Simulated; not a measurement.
Question: Species: the einsteinium ion Es3+. Configuration: [Rn] 5f10 (the NIST ground configuration). Method: scalar-relativistic Kohn-Sham, AM05, spin-polarised, spherical densities, point nucleus; open shells are filled with parallel spins first (spin-orbit coupling, left out, can overturn this in heavy ions); computed with a radial shooting solver on a logarithmic mesh with Libxc functionals. Some entries of the table are withheld. Estimate them.

orbital,occ.,eigenvalue (hartree),r(max) (bohr),<1/r> (bohr^-1)
1s down,1,-5119.594,0.007040,141.9
1s up,1,-5119.594,0.007040,141.9
2s up,1,-986.1003,0.04289,33.43
2s down,1,-986.0991,0.04289,33.43
2p up,3,-794.7150,0.03758,26.55
2p down,3,-794.7138,0.03758,26.55
3s up,1,-255.4711,0.1221,12.21
3s down,1,-255.4508,0.1221,12.21
3p up,3,-203.3129,0.1270,10.30
3p down,3,-203.2915,0.1270,10.31
3d up,5,-163.4897,0.1042,9.472
3d down,5,-163.4723,0.1042,9.472
4s up,1,-68.55989,0.2710,5.347
4s down,1,-68.54525,0.2710,5.346
4p up,3,-51.59741,0.2937,4.591
4p down,3,-51.58403,0.2938,4.591
4d up,5,-36.44113,0.2962,4.143
4d down,5,-36.42625,0.2962,4.143
4f up,7,-21.00635,0.2534,3.805
4f down,7,-20.98519,0.2534,3.805
5s up,1,-16.57349,0.5523,2.470
5s down,1,-16.51089,0.5519,2.474
5p up,3,-11.14802,0.6188,2.097
5p down,3,-11.07065,0.6182,2.101
5d up,5,-5.98173,0.6908,1.760
5d down,5,-5.89334,0.6897,1.764
6s up,1,-3.24329,1.154,1.057
6s down,1,-3.16558,1.157,1.050
6p up,3,-1.94814,1.396,0.8267
6p down,3,-1.89341,1.405,0.8163
5f up,7,(1),0.8422,1.220
5f down,3,(2),0.8417,1.209
7s up,0,-0.88724,2.689,0.4309
7s down,0,-0.87470,2.718,0.4262
6d up,0,-0.86918,1.935,0.5493
6d down,0,-0.84542,1.966,0.5371

Answer: 
(1) 5f up eigenvalue (hartree): -1.28363
(2) 5f down eigenvalue (hartree): -1.19853

Timing: the calculation behind this took 0.45 s on one thread (processor not recorded).
